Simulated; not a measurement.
# Nudged elastic band run: Te18Mo9H3N

The input (input.yaml):

```yaml
crystal:
  lattice:
    - [10.65, 0.0, 0.0]
    - [-5.325, 9.223171, 0.0]
    - [0.0, 0.0, 14.15]
  atoms:
    - { symbol: Mo, position: [0.00505983, 0.00181777, 0.15985413] }
    - { symbol: Te, position: [0.22719922, 0.11329084, 0.28698383] }
    - { symbol: Te, position: [0.22738395, 0.11324127, 0.0329403] }
    - { symbol: Mo, position: [0.00506762, 0.33578241, 0.15983382] }
    - { symbol: Te, position: [0.22710649, 0.44637244, 0.28697744] }
    - { symbol: Te, position: [0.22730988, 0.44661875, 0.0329226] }
    - { symbol: Mo, position: [0.00446021, 0.66841829, 0.16045227] }
    - { symbol: Te, position: [0.22710175, 0.77978192, 0.28705906] }
    - { symbol: Te, position: [0.22684319, 0.77966297, 0.03341992] }
    - { symbol: Mo, position: [0.33839114, 0.00225346, 0.1601326] }
    - { symbol: Te, position: [0.56056486, 0.113358, 0.28715333] }
    - { symbol: Te, position: [0.56059478, 0.1135174, 0.03321044] }
    - { symbol: Mo, position: [0.33827008, 0.33540266, 0.15989628] }
    - { symbol: Te, position: [0.56025541, 0.4462948, 0.28730231] }
    - { symbol: Te, position: [0.56075105, 0.44656179, 0.03326006] }
    - { symbol: Mo, position: [0.33829794, 0.668575, 0.16012348] }
    - { symbol: Te, position: [0.56048983, 0.77972947, 0.28713382] }
    - { symbol: Te, position: [0.56052968, 0.77959942, 0.03324957] }
    - { symbol: Mo, position: [0.67137965, 0.001991, 0.16008707] }
    - { symbol: Te, position: [0.89404242, 0.11335416, 0.28675308] }
    - { symbol: Te, position: [0.89382341, 0.11323426, 0.03310452] }
    - { symbol: Mo, position: [0.67190773, 0.33561936, 0.16032502] }
    - { symbol: Te, position: [0.89394192, 0.44630227, 0.28754663] }
    - { symbol: Te, position: [0.89371932, 0.44670451, 0.03311535] }
    - { symbol: Mo, position: [0.6718571, 0.66869276, 0.1603438] }
    - { symbol: Te, position: [0.8939518, 0.78003748, 0.28757933] }
    - { symbol: Te, position: [0.89374039, 0.77943065, 0.03316413] }
    - { symbol: "N", position: [0.83811905, 0.58362304, 0.53297232] }
    - { symbol: H, position: [0.81524322, 0.65183228, 0.57040923] }
    - { symbol: H, position: [0.78061768, 0.48438018, 0.56455317] }
    - { symbol: H, position: [0.94495463, 0.6177042, 0.54559676] }
basis:
  ecutwfc: 420.0
kpoints:
  mp_grid: { grid: [1, 1, 1] }
hamiltonian:
  xc: pbe
scf:
  occupations: { method: gaussian, width: 0.05 }
  lower_state_search: "off"
neb:
  images: 5
  f_tol: 0.03
  initial_path: idpp
  max_iterations: 77
  final_atoms:
    - { symbol: Mo, position: [0.01038576, 0.00865645, 0.17316063] }
    - { symbol: Te, position: [0.22962765, 0.1180003, 0.30176545] }
    - { symbol: Te, position: [0.2309772, 0.11643194, 0.04554354] }
    - { symbol: Mo, position: [0.00768082, 0.33978021, 0.16887662] }
    - { symbol: Te, position: [0.22572477, 0.44812344, 0.29972571] }
    - { symbol: Te, position: [0.23233358, 0.45234978, 0.04588963] }
    - { symbol: Mo, position: [0.00655203, 0.66718723, 0.17894196] }
    - { symbol: Te, position: [0.23243051, 0.78376532, 0.30320792] }
    - { symbol: Te, position: [0.22996533, 0.78314183, 0.04985791] }
    - { symbol: Mo, position: [0.34071841, 0.00679526, 0.17601486] }
    - { symbol: Te, position: [0.56372604, 0.11515349, 0.3032241] }
    - { symbol: Te, position: [0.56440068, 0.11759762, 0.04989107] }
    - { symbol: Mo, position: [0.33881934, 0.33711412, 0.17310623] }
    - { symbol: Te, position: [0.55203693, 0.43399552, 0.30350608] }
    - { symbol: Te, position: [0.56747042, 0.45093973, 0.05207099] }
    - { symbol: Mo, position: [0.34389623, 0.67314189, 0.17576548] }
    - { symbol: Te, position: [0.56009347, 0.78738498, 0.30422742] }
    - { symbol: Te, position: [0.56538391, 0.78226276, 0.05028756] }
    - { symbol: Mo, position: [0.67438379, 0.00367705, 0.1758011] }
    - { symbol: Te, position: [0.89940986, 0.12180938, 0.29975345] }
    - { symbol: Te, position: [0.89513014, 0.11508473, 0.04590664] }
    - { symbol: Mo, position: [0.6803544, 0.34102117, 0.17898525] }
    - { symbol: Te, position: [0.89635261, 0.45128337, 0.31279509] }
    - { symbol: Te, position: [0.89597503, 0.45151343, 0.04719675] }
    - { symbol: Mo, position: [0.67580607, 0.67180863, 0.18207231] }
    - { symbol: Te, position: [0.91388428, 0.79553638, 0.30363674] }
    - { symbol: Te, position: [0.8966161, 0.78011517, 0.05205297] }
    - { symbol: "N", position: [0.80256022, 0.54460503, 0.43381328] }
    - { symbol: H, position: [0.68923724, 0.65958389, 0.30517154] }
    - { symbol: H, position: [0.73868561, 0.45577308, 0.47550562] }
    - { symbol: H, position: [0.89100358, 0.60868052, 0.47570904] }
  order_check: true
```

Command:

```bash
$ dft run input.yaml --threads 4 --pin off --max-ram 10240MiB --backend cpu --events-out ev --progress --plain --runs-dir out
```

Output, in part (warnings, iteration lines):

```
NEB end point (image 0): max|allowed force component| = 2.341e-2 eV/Å (the criterion of neb.relax_end_points is 1.000e-2)
NEB end point (image 6): max|allowed force component| = 2.852e-2 eV/Å (the criterion of neb.relax_end_points is 1.000e-2)
NEB iter   1: max|band force component| = 3.778e0 eV/Å  barrier→ = 4.9091 eV  barrier← = 1.2148 eV  Δτ_max = 0.2000 Å  (103 SCF iters)
NEB iter   2: max|band force component| = 4.407e0 eV/Å  barrier→ = 5.1332 eV  barrier← = 1.4389 eV  Δτ_max = 0.2000 Å  (73 SCF iters)
NEB iter   3: max|band force component| = 9.906e0 eV/Å  barrier→ = 4.1706 eV  barrier← = 0.4762 eV  Δτ_max = 0.1021 Å  (68 SCF iters)
NEB iter   4: max|band force component| = 4.267e0 eV/Å  barrier→ = 4.0610 eV  barrier← = 0.3667 eV  Δτ_max = 0.1020 Å  (64 SCF iters)
NEB iter   5: max|band force component| = 3.574e0 eV/Å  barrier→ = 4.0002 eV  barrier← = 0.3059 eV  Δτ_max = 0.2000 Å  (60 SCF iters)
NEB iter   6: max|band force component| = 7.369e0 eV/Å  barrier→ = 3.9651 eV  barrier← = 0.2708 eV  Δτ_max = 0.1015 Å  (62 SCF iters)
NEB iter   7: max|band force component| = 1.571e0 eV/Å  barrier→ = 3.9535 eV  barrier← = 0.2592 eV  Δτ_max = 0.1974 Å  (59 SCF iters)
NEB iter   8: max|band force component| = 1.086e0 eV/Å  barrier→ = 3.8658 eV  barrier← = 0.1715 eV  Δτ_max = 0.1284 Å  (59 SCF iters)
[... lines left out ...]
NEB iter  20: max|band force component| = 2.761e-2 eV/Å  barrier→ = 3.9331 eV  barrier← = 0.2388 eV  CI = image 5  Δτ_max = 0.0330 Å  (10 SCF iters)
NEB iter  21: max|band force component| = 6.117e-2 eV/Å  barrier→ = 3.9324 eV  barrier← = 0.2380 eV  CI = image 5  Δτ_max = 0.0481 Å  (10 SCF iters)
NEB iter  22: max|band force component| = 3.734e-2 eV/Å  barrier→ = 3.9317 eV  barrier← = 0.2374 eV  CI = image 5  Δτ_max = 0.0572 Å  (46 SCF iters)
```

It converged. The band force fell under the threshold earlier too, but the program's further tests of the path sent the band on. Neighbouring images differ by up to 3.1 eV, so the band resolves the path poorly. By the program's own check the climbing image is of a kind that is not told: the force calls were inconclusive, a negative curvature could not be distinguished from the path's own, the only one lies far off the path, or fixed occupations may fill a level only in part (lowest curvatures found: -2.34 and 0.03 eV/Å²). Limits of this set-up: coarse k mesh, slab without dipole correction, no dispersion correction for a molecule that may bind weakly.

Final band (atoms are numbered from 1 in the order of the input):

```
image  path coordinate (Å)  energy (eV)  N28–H29 (Å)  Mo25–H29 (Å)
    0                 0.00         0.00         1.02          6.03
    1                 1.16         0.00         1.02          5.65
    2                 2.33         0.01         1.02          4.85
    3                 3.49         0.17         1.02          4.03
    4                 4.65         0.81         1.04          3.25
    5                 5.82         3.93         1.99          2.03
    6                 7.37         3.69         2.78          1.76
```

Time of the run: 17 min on 4 threads of Intel(R) Xeon(R) 6975P-C (Granite Rapids) (shared host), peak memory 5.2 GiB.
